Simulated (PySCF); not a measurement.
A survey of ³³S NMR shifts

Method: GFN2-xTB geometry, NMR shieldings at PBE0/pcSseg-1/GIAO, in PySCF 2.14.0 with density-fitted response routines (no solvent, non-relativistic, a single conformation, rapidly exchanging positions averaged).

Shieldings were converted by a linear fit to measured shifts: ³³S (scatter 33.3 ppm rms vs sulfate, solution or neat liquid). Occasional misses reach two or three times the rms, and more in compound classes unlike the fitted ones.

(1) Give the ³³S shifts of `COC(=O)CS[SiH2]SC`, `CC[SiH2]S[SiH3]`.

(2) Match the shifts 654, -133, -294, -494, -619 ppm to `S=C1C[SiH2][C@H](Cl)C1`, `CSc1cncnn1`, `CC[P@@](C)(=S)N([SiH3])[SiH3]`, `C[SiH2]C[SiH2]S[SiH3]`, `C[Si](C)(Cl)C=C=S`.

Results:

(1) 
| compound | environment | δ (ppm) |
| --- | --- | --- |
| [CH3:1][O:2][C:3](=[O:4])[CH2:5][S:6][SiH2:7][S:8][CH3:9] | S6: sulfur bonded to C, Si | -452 |
| [CH3:1][O:2][C:3](=[O:4])[CH2:5][S:6][SiH2:7][S:8][CH3:9] | S8: sulfur bonded to C, Si | -503 |
| CC[SiH2]S[SiH3] | sulfur bonded to 2 Si | -628 |

(2) 654: S=C1C[SiH2][C@H](Cl)C1 (thione sulfur); -133: C[Si](C)(Cl)C=C=S (thione sulfur); -294: CSc1cncnn1 (sulfide sulfur); -494: CC[P@@](C)(=S)N([SiH3])[SiH3] (sulfur bonded to P); -619: C[SiH2]C[SiH2]S[SiH3] (sulfur bonded to 2 Si).

Time and hardware: 7 timed runs behind this (PBE0/pcSseg-1 NMR shielding; inputs of 13 to 22 atoms) took 40 s to 2.8 min of wall time each (median 53 s), on one thread of various Arm Neoverse and Intel Xeon processors (where recorded). Some hosts were shared with other jobs, which can slow a run.
